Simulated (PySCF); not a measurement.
PySCF input (M06-2X/def2-TZVPD):

```python
from pyscf import gto, scf, dft

mol = gto.M(
    atom='''
    C    -0.09534627    1.33111814    0.01210732
    C    -1.15115099    0.32887739   -0.51642207
    S    -0.00769884   -1.07353584    0.23359474
    C     1.08230038    0.36502231   -0.12213402
    H    -0.18230125    1.60497330    1.08577572
    H    -0.00473891    2.26771602   -0.56254106
    H    -2.06591090    0.35397813    0.10241114
    H     1.42919648    0.31009034   -1.15886004
    H     1.93211740    0.48970859    0.55439091
    ''',
    basis='def2-tzvpd',
    charge=-1,
    spin=0,
    verbose=4,
)

mf = dft.RKS(mol, xc='m062x').density_fit(auxbasis='def2-universal-jkfit')
mf.grids.level = 4
mf.conv_tol = 1e-9
mf.max_cycle = 100
mf.max_memory = 1500
mf.kernel()
if not mf.converged:
    mf = mf.newton()
    mf.kernel(mf.make_rdm1())
mf.analyze()
```

Part of the output, from the last SCF cycle to orbital 107 (the basis has 202 functions):

```
Extra cycle  E= -515.420175142049  delta_E= -2.36e-11  |g|= 9.32e-06  |ddm|= 0.000155
converged SCF energy = -515.420175142049
**** SCF Summaries ****
Total Energy =                        -515.420175142048606
Nuclear Repulsion Energy =             153.083152328355169
One-electron Energy =                -1019.094079053466430
Two-electron Energy =                  350.590751583062683
Two-electron Coulomb Energy =          394.521182874012084
DFT Exchange-Correlation Energy =      -43.930431290949386
HOMO-LUMO gap [eV] =                     3.873131548384507
**** MO energy ****
MO #1   energy= -89.684015072265   occ= 2
MO #2   energy= -10.3810143458391  occ= 2
MO #3   energy= -10.3515345475881  occ= 2
MO #4   energy= -10.316250554459   occ= 2
MO #5   energy= -8.04097718678198  occ= 2
MO #6   energy= -5.96055979089195  occ= 2
MO #7   energy= -5.95877157730167  occ= 2
MO #8   energy= -5.95589552071501  occ= 2
MO #9   energy= -0.732585513732761 occ= 2
MO #10  energy= -0.55087407733056  occ= 2
MO #11  energy= -0.53495205780879  occ= 2
MO #12  energy= -0.404086773358561 occ= 2
MO #13  energy= -0.348431610022583 occ= 2
MO #14  energy= -0.319601945292604 occ= 2
MO #15  energy= -0.242914459095132 occ= 2
MO #16  energy= -0.219617990714884 occ= 2
MO #17  energy= -0.164832723151047 occ= 2
MO #18  energy= -0.140609687128748 occ= 2
MO #19  energy= -0.0973223782305723 occ= 2
MO #20  energy= -0.00623118900030661 occ= 2
MO #21  energy= 0.136103771282048  occ= 0
MO #22  energy= 0.145412970526466  occ= 0
MO #23  energy= 0.164883020480605  occ= 0
MO #24  energy= 0.167080594913092  occ= 0
MO #25  energy= 0.187395382098305  occ= 0
MO #26  energy= 0.207415201687562  occ= 0
MO #27  energy= 0.230152065682749  occ= 0
MO #28  energy= 0.237454724042039  occ= 0
MO #29  energy= 0.252088044957499  occ= 0
MO #30  energy= 0.259116758880417  occ= 0
MO #31  energy= 0.272005389951064  occ= 0
MO #32  energy= 0.305986595341339  occ= 0
MO #33  energy= 0.309766311116349  occ= 0
MO #34  energy= 0.314718305997466  occ= 0
MO #35  energy= 0.322672659737697  occ= 0
MO #36  energy= 0.329274809173018  occ= 0
MO #37  energy= 0.342088589406578  occ= 0
MO #38  energy= 0.354550749705827  occ= 0
MO #39  energy= 0.373690707607231  occ= 0
MO #40  energy= 0.379684360592107  occ= 0
MO #41  energy= 0.381417891541988  occ= 0
MO #42  energy= 0.393275715455795  occ= 0
MO #43  energy= 0.404823956464177  occ= 0
MO #44  energy= 0.407702872811218  occ= 0
MO #45  energy= 0.414449276875903  occ= 0
MO #46  energy= 0.417958890067209  occ= 0
MO #47  energy= 0.433200209647784  occ= 0
MO #48  energy= 0.445691645843239  occ= 0
MO #49  energy= 0.454647628274683  occ= 0
MO #50  energy= 0.461905477347713  occ= 0
MO #51  energy= 0.471196930678236  occ= 0
MO #52  energy= 0.475823734351017  occ= 0
MO #53  energy= 0.484125872173901  occ= 0
MO #54  energy= 0.488393402867658  occ= 0
MO #55  energy= 0.492731709199337  occ= 0
MO #56  energy= 0.499924536636863  occ= 0
MO #57  energy= 0.51276302820993   occ= 0
MO #58  energy= 0.535627468244502  occ= 0
MO #59  energy= 0.5472214273793    occ= 0
MO #60  energy= 0.554626298112408  occ= 0
MO #61  energy= 0.566765526033429  occ= 0
MO #62  energy= 0.56856577114639   occ= 0
MO #63  energy= 0.581838210733397  occ= 0
MO #64  energy= 0.583527657258798  occ= 0
MO #65  energy= 0.590214631525083  occ= 0
MO #66  energy= 0.592775785891051  occ= 0
MO #67  energy= 0.599604334372623  occ= 0
MO #68  energy= 0.615397592791907  occ= 0
MO #69  energy= 0.630794079408808  occ= 0
MO #70  energy= 0.638855644776264  occ= 0
MO #71  energy= 0.646017134930279  occ= 0
MO #72  energy= 0.664048162675638  occ= 0
MO #73  energy= 0.701728448291397  occ= 0
MO #74  energy= 0.716918122089226  occ= 0
MO #75  energy= 0.730347915251132  occ= 0
MO #76  energy= 0.752438499699343  occ= 0
MO #77  energy= 0.766381029545059  occ= 0
MO #78  energy= 0.784524719075397  occ= 0
MO #79  energy= 0.790111302752764  occ= 0
MO #80  energy= 0.804869294523236  occ= 0
MO #81  energy= 0.827486581642648  occ= 0
MO #82  energy= 0.831872186622478  occ= 0
MO #83  energy= 0.853675291489124  occ= 0
MO #84  energy= 0.864999164470576  occ= 0
MO #85  energy= 0.872837785302912  occ= 0
MO #86  energy= 0.887263208971087  occ= 0
MO #87  energy= 0.894745685091479  occ= 0
MO #88  energy= 0.903971177935506  occ= 0
MO #89  energy= 0.910039280477167  occ= 0
MO #90  energy= 0.932471999996792  occ= 0
MO #91  energy= 0.934744066466421  occ= 0
MO #92  energy= 0.967304954061383  occ= 0
MO #93  energy= 0.977806122988546  occ= 0
MO #94  energy= 0.992229044752209  occ= 0
MO #95  energy= 1.03413681863881   occ= 0
MO #96  energy= 1.08189554852885   occ= 0
MO #97  energy= 1.15673777138578   occ= 0
MO #98  energy= 1.17088850394422   occ= 0
MO #99  energy= 1.23229412583308   occ= 0
MO #100 energy= 1.24072960340357   occ= 0
MO #101 energy= 1.2857959985363    occ= 0
MO #102 energy= 1.33686776157971   occ= 0
MO #103 energy= 1.34733270983014   occ= 0
MO #104 energy= 1.40403531510351   occ= 0
MO #105 energy= 1.42362574527548   occ= 0
MO #106 energy= 1.44291192655229   occ= 0
MO #107 energy= 1.46457760381352   occ= 0
```
